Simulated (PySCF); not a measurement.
The vertical singlet excitations below were computed for one of the candidates. Method used: PySCF 2.14.0, density-fitted response routines, TDDFT PBE0/def2-SVPD, vertical, gas phase, core orbitals frozen in the response. Geometries: GFN2-xTB, one conformer each.

```tsv
state	ν̃ (cm⁻¹)	f	main configurations (H = HOMO, L = LUMO)
S1	43060	0.0016	H→L (93%)
S2	46020	0.017	H→L+1 (92%)
S3	50880	0.016	H→L+2 (92%)
S4	52290	0.0011	H→L+3 (67%), H-1→L (21%)
S5	52860	0.015	H-1→L (72%), H→L+3 (15%), H→L+4 (8%)
S6	53190	0.0016	H→L+4 (79%), H→L+3 (10%)
S7	55330	0.0002	H→L+5 (90%)
S8	56870	0.0047	H-1→L+1 (84%)
```

Triplets computed (Tamm–Dancoff): 5.16, 5.58, 6.11 eV.

**Question.** Which structure fits? All have the formula C2H9FN2Si2.
A. `C=N[Si@@H](F)C[SiH2]N`
B. `N[Si@]1(C[SiH2]N1)CF`
C. `C1N(C)[SiH2]N[Si@H]1F`

**Answer.** C. Its S1 lies at 5.34 eV; the nearest of the others has S1 at 5.93 eV. S1 is HOMO→LUMO (93%). Löwdin shares by element: HOMO nitrogen 54% or more, carbon 17%, silicon 8% or more (atoms not listed hold the other 21%); LUMO silicon 37%, hydrogen 21% or more (atoms not listed hold the other 41%). At the same level the other candidates give, for their lowest levels:
- `C=N[Si@@H](F)C[SiH2]N`: 3.99 eV (f 0.000); 5.34 eV (f 0.027); 6.35 eV (f 0.024); 6.43 eV (f 0.024); 6.59 eV (f 0.172); T1 3.35 eV; HOMO -7.25, LUMO -1.20 eV
- `N[Si@@]1(CF)C[SiH2]N1`: 5.93 eV (f 0.017); 6.37 eV (f 0.077); 6.53 eV (f 0.048); 6.77 eV (f 0.017); 7.02 eV (f 0.046); T1 5.64 eV; HOMO -7.18, LUMO 0.01 eV

Without π bonds the low states are Rydberg-like; a valence basis with one diffuse set may place them up to an eV too high.

Run times: 3 timed runs behind this (TDDFT PBE0/def2-SVPD; inputs of 16 atoms) took 73 to 94 s of wall time each, on one thread of Arm Neoverse N1. The hosts were shared with other jobs, which can slow a run.
